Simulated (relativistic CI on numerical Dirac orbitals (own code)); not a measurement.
# Fl XCVI: q coefficients and field-shift factors

These numbers are calculated, not measured: Dirac-Coulomb-Breit CI, KLI orbitals optimised for each configuration, derivatives by finite differences, unscaled Slater integrals, QED left out (own radial code, finite nucleus).

CI space (outside the closed core [Ne]): 3s2 3p6 3d, 3s2 3p5 3d2, 3s2 3p4 3d3, 3s 3p6 3d2, 3p6 3d3, 3s 3p5 3d3, 3s2 3p6 4s, 3s2 3p6 4p. Levels of other configurations are missing.

With x = (α/α₀)² − 1 an excitation energy changes as ω = ω₀ + qx; K = 2q/ω₀ is the relative enhancement. Terms are leading LS components, so labels can repeat. The field-shift factor is F = δν/δ⟨r²⟩ for the transition from the lowest level.

Lowest level 3s2 3p6 3d 2D_3/2.

| Level | ω₀ (cm⁻¹) | q (cm⁻¹) | F (GHz/fm²) |
| --- | --- | --- | --- |
| 3s2 3p5 3d2 4D°_3/2 | 3757118 | 494000 | 1070 |
| 3s2 3p5 3d2 4D°_1/2 | 3837557 | 516900 | 1080 |
| 3s2 3p5 3d2 4F°_5/2 | 3850962 | 475200 | 1080 |
| 3s2 3p5 3d2 2G°_7/2 | 3853798 | 446700 | 1090 |
| 3s2 3p5 3d2 2P°_3/2 | 4238808 | 537700 | 1120 |
| 3s2 3p6 3d 2D_5/2 | 4574438 | 4.821e+06 | 1470 |
| 3s2 3p4 3d3 2D_3/2 | 7707104 | 1.032e+06 | 2290 |
| 3s2 3p4 3d3 4P_1/2 | 7790538 | 1.061e+06 | 2290 |
| 3s2 3p4 3d3 2F_7/2 | 7800941 | 991700 | 2310 |
| 3s2 3p4 3d3 2D_5/2 | 7806829 | 1.015e+06 | 2280 |
| 3s2 3p4 3d3 2D_3/2 | 8112720 | 1.063e+06 | 2260 |
| 3s2 3p5 3d2 4D°_5/2 | 8231931 | 5.289e+06 | 2540 |
| 3s2 3p5 3d2 4G°_9/2 | 8266168 | 5.237e+06 | 2590 |

At this charge energies of transitions that change n are usually good to better than 1 %, and those within a shell (Δn = 0) to a few per cent.

Task: Which transition from the lowest level has the largest |K|?

Result: 3s2 3p6 3d 2D_5/2 at 4574438 cm⁻¹, K = 2.11.
